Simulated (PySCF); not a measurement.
## A survey of 33S NMR shifts

[PySCF: σ from GIAO-PBE0/pcSseg-1; geometry: GFN2-xTB; relativity neglected; a single conformation; one averaged value for each set of equivalent atoms; no solvent]

Shieldings were converted by a linear fit to measured shifts: 33S: δ = 158.28 − 0.937σ (rms 33.3 ppm, 20 shifts vs sulfate, solution or neat liquid). A few per cent of atoms miss by over 2 rms, more outside the fitted compound classes.

**Question.** Give the 33S shifts of `C[SiH2]SCCC(F)F`, `FC1=C[C@@H](F)[SiH2]CCS1`, `FC[C@@H]1C[Si@@H](F)CC1=S`, `F/C=C(/F)[C@@H]1[SiH2]C[C@H]1S`.

**Answer.** 
```tsv
compound	environment	δ (ppm)
C[SiH2]SCCC(F)F	sulfur bonded to C, Si	-486
FC1=C[C@@H](F)[SiH2]CCS1	sulfide sulfur	-260
FC[C@@H]1C[Si@@H](F)CC1=S	thione sulfur	622
F/C=C(/F)[C@@H]1[SiH2]C[C@H]1S	thiol sulfur	-256
```

**Question.** Order these by 33S shift, lowest first.
A. F[Si@@H]1C[C@]2(F)CC[C@H]1S2
B. CCS[SiH2]CC(F)F
C. CS[SiH2][SiH2][SiH3]
D. CC(C)(CS)[SiH](F)F
E. CCSC[SiH2]C(F)F
F. CC1([SiH](F)F)CC(=S)C1

**Answer.** C (-515 ppm, sulfur bonded to C, Si), B (-455 ppm, sulfur bonded to C, Si), D (-408 ppm, thiol sulfur), E (-329 ppm, sulfide sulfur), A (-239 ppm, sulfide sulfur), F (630 ppm, thione sulfur).

Cost: 10 timed runs behind this (PBE0/pcSseg-1 NMR shielding; inputs of 15 to 18 atoms) took 34 to 97 s of wall time each (median 64 s), on one thread of Arm Neoverse N1 or Arm Neoverse V1. The hosts were shared with other jobs.
